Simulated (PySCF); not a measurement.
A geometry optimisation, step by step.

C3HN3O.
SMILES with atom numbers: `[N:1]#[C:2][c:3]1[n:4][cH:5][n:6][o:7]1` (hydrogens: H8 on C5)

Method: PBE0-D3(BJ)/def2-SVP geometry optimisation, gas phase in PySCF; density fitting, grid level 1; the optimiser is geomeTRIC in internal coordinates, started from a GFN2-xTB structure. The frame can shift and turn from step to step; on so coarse a grid that alone can change the energy by a few meV, and forces under 0.02 eV/Å are noise.

Step 0: E = -9623.5425 eV, largest atomic force 1.871 eV/Å
```
atom  x, y, z in Å  |  force x, y, z in eV/Å
N1      3.064   -0.132    0.541    1.834  -0.135   0.344
C2      1.943   -0.055    0.331   -1.394   0.293  -0.384
C3      0.557    0.035    0.075   -1.127  -0.338   0.051
N4     -0.365   -0.802    0.466    0.748  -0.140   0.195
C5     -1.493   -0.254   -0.039    0.814   0.290  -0.061
N6     -1.281    0.849   -0.698   -0.625   0.451  -0.377
O7      0.046    1.054   -0.635    0.488  -0.222   0.213
H8     -2.463   -0.685    0.090   -0.739  -0.200   0.018
```

Step 1: E = -9623.5880 eV, largest atomic force 0.282 eV/Å
```
atom  x, y, z in Å  |  force x, y, z in eV/Å
N1      2.987   -0.238    0.636   -0.003   0.029  -0.026
C2      1.848   -0.176    0.438   -0.009  -0.104   0.069
C3      0.442   -0.123    0.210    0.210   0.176  -0.070
N4     -0.473   -0.945    0.608   -0.094  -0.082   0.035
C5     -1.594   -0.368    0.088   -0.177  -0.103   0.033
N6     -1.378    0.730   -0.581    0.057   0.047  -0.022
O7     -0.030    0.901   -0.505   -0.077   0.011  -0.021
H8     -2.600   -0.775    0.206    0.095   0.026   0.003
```

Step 2: E = -9623.5890 eV, largest atomic force 0.096 eV/Å
```
atom  x, y, z in Å  |  force x, y, z in eV/Å
N1      2.987   -0.243    0.636    0.007   0.015  -0.015
C2      1.849   -0.178    0.439   -0.028  -0.018   0.016
C3      0.444   -0.114    0.207    0.062   0.012  -0.012
N4     -0.469   -0.941    0.607   -0.044  -0.023   0.015
C5     -1.595   -0.372    0.089    0.087   0.022  -0.001
N6     -1.382    0.728   -0.581   -0.013   0.043  -0.031
O7     -0.035    0.906   -0.508   -0.076  -0.052   0.028
H8     -2.597   -0.781    0.211    0.004   0.000   0.001
```

Step 3: E = -9623.5891 eV, largest atomic force 0.078 eV/Å
```
atom  x, y, z in Å  |  force x, y, z in eV/Å
N1      2.989   -0.239    0.630    0.007   0.007  -0.008
C2      1.849   -0.178    0.438   -0.017   0.009  -0.001
C3      0.444   -0.114    0.208   -0.026   0.006  -0.009
N4     -0.469   -0.942    0.609   -0.020   0.036  -0.030
C5     -1.594   -0.372    0.090   -0.015  -0.021   0.017
N6     -1.385    0.728   -0.581    0.058  -0.038   0.035
O7     -0.039    0.905   -0.507    0.043   0.014  -0.008
H8     -2.594   -0.783    0.214   -0.029  -0.014   0.004
```

Step 4: E = -9623.5893 eV, largest atomic force 0.030 eV/Å
```
atom  x, y, z in Å  |  force x, y, z in eV/Å
N1      2.990   -0.233    0.626    0.002   0.008  -0.007
C2      1.849   -0.177    0.437   -0.002  -0.013   0.010
C3      0.444   -0.116    0.208   -0.029   0.001  -0.004
N4     -0.470   -0.943    0.609    0.009   0.003  -0.001
C5     -1.595   -0.373    0.092    0.011  -0.008   0.007
N6     -1.383    0.727   -0.579    0.016   0.001   0.003
O7     -0.037    0.903   -0.507   -0.001   0.013  -0.009
H8     -2.596   -0.783    0.215   -0.006  -0.003   0.002
```

Step 5: E = -9623.5894 eV, largest atomic force under 0.02 eV/Å
```
atom  x, y, z in Å  |  force x, y, z in eV/Å
N1      2.990   -0.230    0.621    0.000   0.004  -0.004
C2      1.849   -0.176    0.435    0.009  -0.005   0.003
C3      0.444   -0.115    0.207    0.015  -0.007   0.005
N4     -0.468   -0.944    0.610    0.009   0.009  -0.003
C5     -1.594   -0.374    0.094   -0.011   0.002  -0.003
N6     -1.384    0.725   -0.577   -0.016   0.005  -0.006
O7     -0.039    0.904   -0.507   -0.009  -0.011   0.008
H8     -2.595   -0.785    0.218    0.004   0.003   0.000
```

**Question.** Summarise the path.

**Answer.** The energy falls by 4.52 kJ/mol from step 0 to step 5; nine tenths of that is first reached at step 1. It falls at every step. The largest force goes from 1.871 to under 0.02 eV/Å. Among the bonds C5–H8 changes most, from 1.069 to 1.089 Å; the atoms move by 0.027 Å rms after alignment.

**Question.** Follow the three bonds and two angles with the largest change from start to end.

**Answer.** 
| step | E above end (kJ/mol) | largest force (eV/Å) | C5–H8 (Å) | N6–O7 (Å) | N1≡C2 (Å) | C2–C3–O7 (°) | N6–C5–H8 (°) |
| --- | --- | --- | --- | --- | --- | --- | --- |
| 0 | 4.52 | 1.871 | 1.069 | 1.344 | 1.143 | 121.1 | 123.4 |
| 1 | 0.13 | 0.282 | 1.092 | 1.361 | 1.157 | 117.6 | 121.4 |
| 2 | 0.03 | 0.096 | 1.089 | 1.361 | 1.157 | 118.4 | 121.7 |
| 3 | 0.02 | 0.078 | 1.088 | 1.360 | 1.157 | 118.5 | 121.5 |
| 4 | 0.00 | 0.030 | 1.089 | 1.360 | 1.157 | 118.3 | 121.6 |
| 5 | 0.00 | under 0.02 | 1.089 | 1.359 | 1.157 | 118.3 | 121.6 |

What follows is the cost of the whole optimisation. The run took 18 s of wall time on an Arm Neoverse V2 with one thread, no GPU (shared host), and the process peaked at 0.41 GiB of memory.
